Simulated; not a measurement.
The gradient vanishes at this geometry of [ZrH2(OH)]+ (point group Cs).

```xyz
5

Zr     0.2705     0.0000    -0.4946
O     -0.4082     0.0000     1.2495
H     -1.1974     0.0000     1.8275
H     -0.7522     0.0000    -2.0122
H      2.0874     0.0000    -0.5703
```
Charge +1, spin multiplicity 1.

Q: A frequency calculation with PBE-D3(BJ)/def2-TZVP with def2 ECPs, restricted as run follows. What does it show?

A: First-order saddle, 490i cm⁻¹. Vibrational wavenumbers (cm⁻¹): 490i, 412, 459, 586, 721, 835, 1742, 1763, 3656. The lowest imaginary mode moves mainly H4, H5. Stepping along it and relaxing lowers the energy by 13.0 kcal/mol: the bonds are kept, in a shape that is pyramidal, angles summing to 300° (that point against this one: O–Zr 1.83 against 1.87 Å; sorted bond angles differing by up to 27°), and the point group is then Cs (minimum). The finite-difference Hessian keeps the D3 coordination weights fixed.
